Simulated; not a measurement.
The gradient vanishes at this geometry of Ge3H4 (point group C2v).

```xyz
7

Ge     1.1981    -0.0873     0.0248
Ge    -1.1995    -0.0691     0.0031
Ge     0.0199     2.1595    -0.3859
H      1.9354    -0.2901     1.3693
H      1.9548    -0.7412    -1.1550
H     -1.9640    -0.2604     1.3340
H     -1.9446    -0.7116    -1.1903
```
Charge 0, spin multiplicity 1.

A frequency calculation with PBE/def2-TZVP, restricted follows. What does it show?

First-order saddle, 154i cm⁻¹. Modes (cm⁻¹): 154i, 140, 179, 214, 270, 285, 305, 510, 575, 770, 775, 2043, 2047, 2070, 2080. The lowest imaginary mode moves mainly H5, H6, H7, H4. Stepping along it and relaxing lowers the energy by 8.21 kcal/mol: the bonds are kept (that point against this one: Ge1–Ge2 2.77 against 2.40 Å, the two bonds to Ge3 2.39 against 2.57 Å; sorted bond angles differing by up to 33°), and the point group is then Cs (minimum). Another start ends in a C1 minimum with three Ge–Ge bonds, 4.12 kcal/mol lower than this Cs minimum.
